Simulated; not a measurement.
Consider the cleavage of the Si–B bond: `OBB[SiH3]` + `N=C([SiH3])S` → `N=C([SiH3])S[SiH3]` + `BBO`.

Calculated with an electronic-structure code (gas phase, PBE0-D4/def2-TZVP geometries, no zero-point term in ΔE). CCSD(T)/CBS adds triple-zeta CCSD(T) − MP2 to the extrapolated MP2 energy (def2 sets, frozen cores). DFT in def2-TZVPP. One conformer a species, not always the lowest.

CCSD(T)/CBS gives -0.59 eV.

Question: Another level gave -0.66 eV. Which?
A. PBE/def2-TZVPP
B. MP2/def2-TZVPP
C. PBE-D4/def2-TZVPP
D. CCSD(T)/def2-TZVPP

Answer: B. MP2/def2-TZVPP -0.66, CCSD(T)/def2-TZVPP -0.56, PBE -0.43, PBE-D4 -0.49 eV.

Largest T1 diagnostic among the species: 0.014.

The D4 term adds −0.08 eV with B3LYP and −0.05 eV with PBE0; it sums over pairs of atoms, weighted by their polarisabilities, and B3LYP, whose exchange is more repulsive, gets the larger term. From PBE to PBE0 (25 % exact exchange), in def2-TZVPP and without D4, ΔE moves by −0.05 eV.

B3LYP here is the variant with VWN-RPA as its local correlation; programs differ in this.

CCSD(T)/CBS has its own doubt, a few kJ/mol and more with outer-core shells, so smaller differences from it don't rank the levels.

Wall times of runs on species here (7 to 12 atoms): PBE-D4/def2-TZVPP single point (4 runs), 1.2 to 3.3 s each on 2 to 4 threads; PBE0-D4/def2-TZVP vibrational analysis (3 runs), 35 s to 2.2 min each on 2 threads. They ran on various AMD EPYC and Arm Neoverse processors. The hosts were shared with other jobs. The program was a development build.
